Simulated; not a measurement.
`C=C1O[SiH2]C1N`. Charge 0, multiplicity 1.

Z-matrix (Å, degrees):
```
Si
C 1 1.891
C 1 2.243 2 42.4
O 1 1.691 2 79.3 3 11.0
H 1 1.484 2 121.9 3 121.6
H 1 1.486 2 116.6 3 -99.1
N 2 1.434 1 125.5 3 122.9
H 2 1.096 1 107.3 3 -106.7
C 3 1.323 1 163.8 2 -123.6
H 7 1.012 2 111.4 1 -175.1
H 7 1.012 2 111.1 1 -55.4
H 9 1.082 3 119.6 1 117.7
H 9 1.082 3 121.4 1 -62.5
```

Problem. List the harmonic frequencies (cm⁻¹, unscaled) at PBE0-D4/def2-TZVP. (Best estimate.)

Solution. Computed: 95, 215, 250, 293, 398, 508, 527, 622, 652, 721, 724, 782, 799, 835, 848, 904, 947, 979, 1051, 1172, 1208, 1249, 1393, 1408, 1667, 1738, 2223, 2241, 3053, 3179, 3272, 3526, 3609.

Problem. Is this a minimum?

Solution. Yes, all 33 modes are real.

Problem. Give the ideal-gas thermochemistry at 298.15 K and 1 bar (rigid rotor, harmonic oscillator; point group C1, symmetry number 1).

Solution. Zero-point energy 257.7 kJ/mol; H(298) − E = 278.0 kJ/mol; entropy 336.8 J/(mol·K), of which translation 166.4, rotation 113.2, vibration 57.2; G(298) − E = 177.6 kJ/mol. Modes under 100 cm⁻¹ are hindered rotations or soft bends, so the harmonic entropy is rough.

Problem. Rotational constants (cm⁻¹)?

Solution. 0.1272, 0.1067, 0.06232.

Wall times of runs on this molecule (13 atoms): PBE0-D4/def2-TZVP relaxation, 47 s; PBE0-D4/def2-TZVP vibrational analysis, 3.8 min. They ran on 4 threads of Arm Neoverse V2. The hosts were shared, so the times are rough. The program was a development build.
